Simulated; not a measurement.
Reactions of `O[SiH](O)[SiH](O)F`.

Program: an electronic-structure code. Geometries: PBE0-D4/def2-TZVP. ΔE: electronic, gas phase. CBS: MP2 limit from def2 TZ/QZ plus the TZ coupled-cluster correction, frozen cores. This one scheme is used for every species, atoms too. For atomizations the MP2-based limit and the directly extrapolated one differ by several kJ/mol either way, and by 10 to 25 for some Ge, Se and Sn compounds, so smaller differences from it don't rank the levels. DFT in def2-TZVPP. B3LYP here is the variant with VWN-RPA as its local correlation; programs differ in this. No spin–orbit coupling; open shells (•) take unrestricted orbitals. Spin–orbit coupling would lower the free atoms: a little for F, O, Si. Bonds to Ge are less sure, by a few kJ/mol each and by 10 to 20 or more in all where they break to atoms, as the def2 sets lack core-valence functions. Scalar relativity is left out up to krypton. One conformer a species, not always the lowest.

```json
{"reaction": "`O[SiH](O)[SiH](O)F` + H₂ → `O[SiH](O)[SiH2]F` + H₂O", "PBE-D4 (kcal/mol)": "21.4", "B3LYP-D4 (kcal/mol)": "22.4", "CCSD(T)/CBS(def2) (kcal/mol)": "21.7"}
{"reaction": "`O[SiH](O)[SiH](O)F` + `C=C` → `C=C[SiH](O)[SiH](O)O` + H–F", "PBE-D4 (kcal/mol)": "32.2", "B3LYP-D4 (kcal/mol)": "35.1", "CCSD(T)/CBS(def2) (kcal/mol)": "33.9"}
{"reaction": "`O[SiH](O)[SiH](O)F` → `O[SiH2]F` + `O[Si]O`", "PBE-D4 (kcal/mol)": "27.7", "B3LYP-D4 (kcal/mol)": "25.3", "CCSD(T)/CBS(def2) (kcal/mol)": "25.9"}
{"reaction": "`O[SiH](O)[SiH](O)F` → `O[SiH2]O` + `O[Si]F`", "PBE-D4 (kcal/mol)": "28.7", "B3LYP-D4 (kcal/mol)": "26.2", "CCSD(T)/CBS(def2) (kcal/mol)": "27.3"}
{"reaction": "`O[SiH](O)[SiH](O)F` + `[OH][GeH3]` → `O[SiH](O)[O][GeH3]` + `O[SiH2]F`", "PBE-D4 (kcal/mol)": "-30.6", "B3LYP-D4 (kcal/mol)": "-36.9", "CCSD(T)/CBS(def2) (kcal/mol)": "-38.7"}
{"reaction": "`O[SiH](O)[SiH](O)F` + H₂ → `O[SiH2][SiH](O)F` + H₂O", "PBE-D4 (kcal/mol)": "20.6", "B3LYP-D4 (kcal/mol)": "21.8", "CCSD(T)/CBS(def2) (kcal/mol)": "20.9"}
{"reaction": "`O[SiH](O)[SiH](O)F` + `[SiH3]C#C[O][GeH3]` → `O[SiH](F)[O][GeH3]` + `O[SiH](O)C#C[SiH3]`", "PBE-D4 (kcal/mol)": "-53.3", "B3LYP-D4 (kcal/mol)": "-61.1", "CCSD(T)/CBS(def2) (kcal/mol)": "-66.8"}
{"reaction": "`O[SiH](O)[SiH](O)F` + CH₄ → `C[Si@H](O)[Si@H](O)F` + H₂O", "PBE-D4 (kcal/mol)": "24.4", "B3LYP-D4 (kcal/mol)": "26.9", "CCSD(T)/CBS(def2) (kcal/mol)": "25.6"}
{"reaction": "`O[SiH](O)[SiH](O)F` + `CN[Si](F)(F)F` → `O[SiH](O)N[Si](F)(F)F` + `C[SiH](O)F`", "PBE-D4 (kcal/mol)": "-41.7", "B3LYP-D4 (kcal/mol)": "-45.7", "CCSD(T)/CBS(def2) (kcal/mol)": "-48.1"}
{"reaction": "`O[SiH](O)[SiH](O)F` → F• + 5 H• + 3 O• + 2 Si•", "PBE-D4 (kcal/mol)": "1020.6", "B3LYP-D4 (kcal/mol)": "1005.1", "CCSD(T)/CBS(def2) (kcal/mol)": "1019.9"}
```

Largest T1 diagnostic: 0.015, for `O[Si]O`.

Wall times of runs on species here (2 to 15 atoms): PBE-D4/def2-TZVPP single point (22 runs), 0.1 to 7.5 s each on 2 to 4 threads, plus one NVIDIA H100 GPU for 3 of the runs; B3LYP-D4/def2-TZVPP single point (22 runs), 0.1 to 15 s each on 2 to 4 threads, plus one NVIDIA H100 GPU for 3 of the runs; CCSD(T)/def2-TZVPP single point (22 runs), 0.1 s to 5.3 min each on 2 to 4 threads, plus one NVIDIA H100 GPU for 5 of the runs; PBE0-D4/def2-TZVP vibrational analysis (19 runs), 0.15 s to 4.2 min each on 2 to 4 threads, plus one NVIDIA H100 GPU for 3 of the runs. They ran on various AMD EPYC, Arm Neoverse and Intel Xeon processors (where recorded). Some hosts and some GPUs were shared, and the program was a development build.
